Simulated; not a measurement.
Two members of one family (AlH3 adduct), computed with an electronic-structure code in the gas phase; def2 core potentials for Sb, no spin–orbit coupling. The two geometries come from different levels. Binding counts from free atoms in the multiplicity of their measured ground term, without zero-point energy. A dash marks a value that wasn't run or was left out as unsound. The structures are stationary points that may keep the symmetry of their start. Remarks come from the PBE and PBE0 runs and from stability tests at other levels; not every state was tested. HOMO above LUMO (over both spins in singlets and doublets, within one spin in higher multiplets; at PBE or PBE0), or a gap under 0.15 eV within one spin, warns that the state may not be the lowest or that an electron is smeared out.

First: Al(phosphinine)H3 (singlet, charge 0, PBE-D4/def2-SVP geometry).

```xyz
15

Al    1.8343   -2.6726   -0.2525
P     0.3953   -0.6296   -0.0627
C     0.0186    0.2739    1.3713
C    -0.7702    1.4301    1.3559
C    -1.3331    1.9737    0.1871
C    -1.1598    1.4059   -1.0872
C    -0.4107    0.2476   -1.3255
H     0.4247   -0.0990    2.3248
H    -0.9617    1.9433    2.3129
H    -1.9407    2.8874    0.2745
H    -1.6421    1.9001   -1.9469
H    -0.3212   -0.1454   -2.3509
H     1.0576   -3.3435   -1.4959
H     1.5604   -3.2176    1.2406
H     3.2486   -1.9542   -0.5452
```

```
              level  HOMO (eV)  LUMO (eV)  gap (eV)  vertical triplet (eV)  binding per atom (eV)
    PBE-D4/def2-SVP      -6.23      -3.08      3.15                      –                   4.27
   PBE-D4/def2-TZVP      -6.28      -3.12      3.16                   3.08                   4.23
r2SCAN-D4/def2-TZVP      -6.54      -3.06      3.48                   3.00                   4.14
   PBE0-D4/def2-SVP      -7.37      -2.36      5.01                      –                   4.19
  PBE0-D4/def2-TZVP      -7.39      -2.38      5.02                   3.08                   4.15
```

Second: Al(SbMe3)H3 (singlet, charge 0, r2SCAN-D4/def2-SVP geometry).

```xyz
17

Al    2.216    1.842    0.374
Sb    0.107    0.076    0.011
C    -0.898   -0.692    1.757
C    -1.620    0.753   -1.089
C     0.446   -1.786   -1.020
H    -1.712   -1.366    1.453
H    -1.306    0.146    2.339
H    -0.174   -1.239    2.378
H    -2.043    1.635   -0.589
H    -1.314    1.033   -2.107
H    -2.371   -0.048   -1.133
H     0.819   -1.578   -2.033
H     1.201   -2.371   -0.475
H    -0.494   -2.356   -1.079
H     3.092    0.945    1.374
H     1.365    3.054    0.994
H     2.686    1.954   -1.155
```

Q: Estimate the same table for the second.

A: 
| level | HOMO (eV) | LUMO (eV) | gap (eV) | vertical triplet (eV) | binding per atom (eV) |
| --- | --- | --- | --- | --- | --- |
| PBE-D4/def2-SVP | -6.30 | -0.77 | 5.52 | – | 3.40 |
| PBE-D4/def2-TZVP | -6.37 | -1.00 | 5.37 | 5.10 | 3.40 |
| r2SCAN-D4/def2-TZVP | -6.66 | -0.78 | 5.89 | 5.18 | 3.37 |
| PBE0-D4/def2-SVP | -7.45 | -0.01 | 7.45 | – | 3.37 |
| PBE0-D4/def2-TZVP | -7.45 | -0.24 | 7.21 | 5.30 | 3.37 |

Remarks: gap within one spin near zero at PBE or PBE0 (triplet).

Wall-clock times: PBE-D4/def2-SVP single point (2 runs, 15 to 17 atoms), 2.3 to 3.4 s each on 2 to 4 threads; PBE0-D4/def2-SVP single point (2 runs, 15 to 17 atoms), 3.2 to 4.7 s each on 2 to 4 threads; PBE-D4/def2-TZVP single point (5 runs, 15 to 17 atoms), 4.1 to 43 s each on 2 to 4 threads; r2SCAN-D4/def2-SVP relaxation (17 atoms), 17 s on 2 threads; r2SCAN-D4/def2-TZVP single point (4 runs, 15 to 17 atoms), 8 to 65 s each on 2 to 4 threads; PBE0-D4/def2-TZVP single point (6 runs, 15 to 17 atoms), 7 to 61 s each on 2 to 4 threads; PBE-D4/def2-SVP relaxation (15 atoms), 47 s on 4 threads. They ran on AMD EPYC 7R13 or Intel Xeon at 2.5 GHz. Launch command of the longest: `dft run in.yaml --threads 2 --pin off --events-out ev --progress --plain --max-ram 32768MiB --backend cpu`. This isn't a like-for-like benchmark. The hosts were shared with other jobs. The program was a development build.
